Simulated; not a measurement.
Q: Coulomb parameter of the 3d shell of neutral iron in the model configuration [Ar] 3d7 4s1, as a second difference U = [E(n + 0.25) + E(n - 0.25) - 2 E(n)] / (0.25)^2 with all orbitals relaxed. "Bare": the charge of the atom changes with n. "Screened": the 4s shell takes up the change at fixed total charge, which measures U(3d,3d) + U(4s,4s) - 2 U(3d,4s). Calculated with a radial shooting solver on a logarithmic mesh with Libxc functionals: Dirac Kohn-Sham, BLYP, spin-unpolarised, spherical densities, point nucleus; open shells are shared between the two j in proportion to 2j + 1. Estimate both.

A: U(bare) = 9.796 eV, U(screened by 4s) = 2.079 eV. The step up makes a negative ion, whose loosely bound charge lowers the bare value.

Cost: 5 timed runs behind this needed 0.14 to 0.21 s of wall time each (median 0.14 s), on one thread (processor not recorded).
